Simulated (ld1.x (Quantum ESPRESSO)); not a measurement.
**Building the TM semilocal potential for Pu (Z = 94) (PBE, scalar-relativistic).**

ld1.x (Quantum ESPRESSO) 7.5 input, shortened:

```
&input
   title='Pu', zed=94., rel=1, dft='PBE', iswitch=3,
   config='[Rn] 5f6 6d0 7s2 7p0'
 /
 &inputp
   pseudotype=1, tm=.true., lloc=3,
   nlcc=.false.
 /
4
6S  1  0   2.00   0.00  1.75  1.75  0.0
6P  2  1   6.00   0.00  1.80  1.80  0.0
6D  3  2   0.00   0.00  3.65  3.65  0.0
5F  4  3   6.00   0.00  0.95  0.95  0.0
 &test
   configts(1)='5f6 6s2 6p6 6d0 7s2 7p0'
 /
```

Occupied shells without a wave of their own: 7s. They enter only through the test configuration that unscreens the potential.

All-electron outer shells of the reference configuration (PBE, scalar-relativistic, ld1.x):

```csv
shell,level (eV),outermost node (bohr),outermost maximum (bohr)
5p,-223.00,0.39,0.67
5d,-105.97,0.41,0.76
6s,-49.01,0.75,1.29
6p,-22.38,0.85,1.56
7s,-3.85,1.69,3.47
5f,-1.97,0.42,0.99
6d,-1.32,1.03,2.48
7p,-0.96,2.19,5.18
```

**Question.** Estimate the cutoffs (Ry, on a coarse ladder) from which the occupation-weighted sum of valence levels, in a spherical-Bessel basis at the reference potential, stays within 10 and 1 mRy of its value at 400 Ry.

**Answer.** 200 Ry and 230 Ry.

**Question.** Which valence shell sets the plane-wave cutoff?

**Answer.** 5f: its level needs 200 Ry to come within 1 mRy, against 80 Ry for 6s.

**Question.** Tests: 5f6 6s2 6p6 6d0 7s1 7p0; 5f6 6s2 6p6 6d0 7s0 7p0; 5f5 6s2 6p6 6d0 7s0 7p0; 5f4 6s2 6p6 6d0 7s0 7p0; 5f5 6s2 6p6 6d1 7s1 7p0; 5f6 6s2 6p5 6d0 7s2 7p0; 5f6 6s2 6p6 6d0.5 7s1.5 7p0. Which has the largest error in its energy relative to the reference configuration, and how large is it?

**Answer.** 5f4 6s2 6p6 6d0 7s0 7p0, with -1215 meV (all-electron minus pseudo) on +75.36 eV.

Timing: the run behind this took 5 s on one thread (processor not recorded).
